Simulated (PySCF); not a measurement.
**A small calculation by hand: dipole moment from atomic charges**

Al(H)2(OH)(OH2) (AlH5O2), SMILES O.[AlH2][OH] (of its parts, which are bonded in the computed structure), neutral, multiplicity 1. Atoms are numbered in the order given.

```xyz
8

Al     0.6262    -0.3892    -0.1367
H      1.1987    -1.0882     1.1778
H      1.5962    -0.0014    -1.3348
O     -1.0392    -0.7095    -0.5368
H     -1.3260    -1.0531    -1.3826
O     -0.0444     1.3008     0.6856
H     -0.9848     1.1338     0.4791
H      0.0442     1.3378     1.6472
```

Coordinates come from a r2SCAN-D4/def2-TZVP optimisation.

Charges (e) from B3LYP/def2-TZVPD (PySCF):

```
atom  ESP fit     IAO
----  -------  ------
Al1     0.903   0.866
H2     -0.331  -0.267
H3     -0.321  -0.259
O4     -0.869  -0.878
H5      0.412   0.360
O6     -0.623  -0.618
H7      0.412   0.399
H8      0.417   0.397
```

The dipole moment of the full density is 2.88 D.

What dipole moment does each set of point charges give, and which comes closer to that of the density?


μ = Σ q r, and 1 e Å = 4.8032 D.
ESP fit: Σ q r = (-0.347, 0.406, 0.269) e Å, |μ| = 2.87 D.
IAO: Σ q r = (-0.104, 0.377, 0.308) e Å, |μ| = 2.39 D.
ESP fit comes closer in size. Point charges leave out the atoms' own dipoles (lone pairs, polarised bonds); fits to the potential absorb them, partitions of the density don't.
